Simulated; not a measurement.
Values are calculated unless marked as measured or tabulated.
Neutral livermorium, configuration [Rn] 5f14 6d10 7s2 7p4 (a chosen configuration; the ground configuration is not known).

Level of theory: non-relativistic Kohn-Sham, HCTH/407, spin-polarised, spherical densities, point nucleus; open shells are filled with parallel spins first (spin-orbit coupling, left out, can overturn this in heavy ions); relativity is left out, which matters for an element this heavy (a radial shooting solver on a logarithmic mesh with Libxc functionals).

Energy parts (eV):
| part | energy |
|---|---|
| total | -1211406.59 |
| kinetic | 1211223.88 |
| electron-nucleus | -2867480.67 |
| Hartree | 462829.47 |
| exchange-correlation | -17979.27 |

Orbitals (lengths in bohr, moments of r in powers of bohr; r(90%) holds 90 % of the orbital's charge):
orbital  occ.  eigenvalue (eV)  r(90%)      <r^2>
1s up       1        -162550.5  0.0231  0.0002263
1s down     1        -162550.5  0.0231  0.0002263
2s up       1        -29590.29  0.0826   0.003416
2s down     1        -29590.28  0.0826   0.003416
2p up       3        -28848.62  0.0731   0.002493
2p down     3        -28848.60  0.0731   0.002493
3s up       1        -8088.992   0.192    0.01988
3s down     1        -8088.981   0.192    0.01988
3p up       3        -7706.187   0.185    0.01793
3p down     3        -7706.175   0.185    0.01793
3d up       5        -6989.248   0.164    0.01329
3d down     5        -6989.237   0.164    0.01329
4s up       1        -2344.237   0.384    0.08263
4s down     1        -2344.221   0.384    0.08263
4p up       3        -2153.261   0.383    0.08110
4p down     3        -2153.245   0.383    0.08110
4d up       5        -1793.346   0.378    0.07637
4d down     5        -1793.330   0.378    0.07637
4f up       7        -1284.470   0.357    0.06403
4f down     7        -1284.455   0.357    0.06403
5s up       1        -606.9930   0.733     0.3063
5s down     1        -606.9648   0.733     0.3063
5p up       3        -521.4423   0.753     0.3196
5p down     3        -521.4121   0.753     0.3196
5d up       5        -364.7589   0.799     0.3514
5d down     5        -364.7237   0.799     0.3514
5f up       7        -160.3783   0.911     0.4342
5f down     7        -160.3321   0.911     0.4342
6s up       1        -115.0060    1.48      1.249
6s down     1        -114.9450    1.48      1.249
6p up       3         -84.5282    1.60      1.428
6p down     3         -84.4716    1.60      1.426
6d up       5         -34.5327    1.97      2.088
6d down     5         -34.3845    1.96      2.062
7s up       1         -12.4459    3.69      7.420
7s down     1         -11.0901    3.73      7.479
7p up       3          -6.1007    4.53      10.84
7p down     1          -4.7920    4.98      12.31

The highest occupied level is 7p down at -4.792 eV. The density falls to 0.001 e/bohr^3 at r = 5.04 bohr. Summed over all electrons, <r^2> = 106.3 bohr^2, which gives a Langevin (diamagnetic) susceptibility term of -84.2 x 10^-6 cm^3/mol. The spin density at the nucleus is -1.394 e/bohr^3 (1s -0.078, 2s 0.009, 3s 0.012, 4s -0.006, 5s -0.007, 6s 0.227, 7s -1.551). Virial ratio -V/T = 2.00015.

The calculation behind this needed 0.56 s on one thread (processor not recorded).
